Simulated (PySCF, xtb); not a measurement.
Al2(mu-H)2(Br)4 (Al2Br4H2), SMILES [Br][AlH][Br].[Br][AlH][Br] (of the two monomers; the molecule is their bridged dimer), neutral, multiplicity 1.

Harmonic wavenumbers (cm⁻¹) from GFN2-xTB (xtb 6.7.1) at its own minimum, in rising order: 28, 28, 51, 56, 82, 102, 132, 188, 344, 427, 603, 610, 623, 760, 783, 970, 985, 1192.

Problem. What does PBE-D3(BJ)/def2-SVP (PySCF 2.14.0) give at its own minimum? (An estimate is asked for; the answer gives what the named calculation found.)

Solution. 24, 30, 59, 79, 98, 128, 145, 188, 329, 488, 503, 507, 602, 781, 1278, 1328, 1421, 1523. Paired by order, the mean absolute difference is 113 cm⁻¹ and the zero-point energies are 11.4 and 13.6 kcal/mol.
